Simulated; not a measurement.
`NCO[SiH](O)F` + `PS` → `NCSP` + `O[SiH](O)F`  (substitution at a C–O bond)

Computed with an electronic-structure code on PBE0-D4/def2-TZVP structures; ΔE is electronic, products minus reactants. CCSD(T)/CBS adds triple-zeta CCSD(T) − MP2 to the extrapolated MP2 energy (def2 sets, frozen cores). This one scheme is used for every species. DFT in def2-TZVPP. One conformer a species, not always the lowest.

Problem. Is it downhill or uphill in electronic energy at CCSD(T)/CBS, and by how much? (Best estimate.)

Solution. Computed: Downhill: ΔE = -7.9 kcal/mol.

Problem. What do these levels give: r2SCAN-D4, B2PLYP, r2SCAN, SCS-MP2/def2-TZVPP, HF/def2-QZVPP, MP2/def2-QZVPP? (Estimate.)

Solution. The calculation gave: r2SCAN-D4 -7.7, B2PLYP -6.6, r2SCAN -7.7, SCS-MP2/def2-TZVPP -7.0, HF/def2-QZVPP -2.4, MP2/def2-QZVPP -9.5 kcal/mol.

Largest T1 diagnostic among the species: 0.012.

In def2-TZVPP, CCSD(T) changes the Hartree–Fock value by −4.1 kcal/mol (the triples alone add −0.9 kcal/mol) and MP2 changes it by −6.3 kcal/mol. The D4 term adds −1.0 kcal/mol with B3LYP and −0.5 kcal/mol with PBE0; it sums over pairs of atoms, weighted by their polarisabilities, and B3LYP, whose exchange is more repulsive, gets the larger term.

B3LYP here is the variant with VWN-RPA as its local correlation; programs differ in this.

Wall-clock times of runs on species here (5 to 12 atoms): PBE0-D4/def2-TZVPP single point (4 runs), 1.1 to 4.5 s each on 2 to 4 threads; CCSD(T)/def2-TZVPP single point (4 runs), 2.9 s to 7.4 min each on 2 to 4 threads, plus one NVIDIA H100 GPU for one of the runs. The processor was Arm Neoverse V1 (where recorded). Some hosts and some GPUs were shared, and the program was a development build.
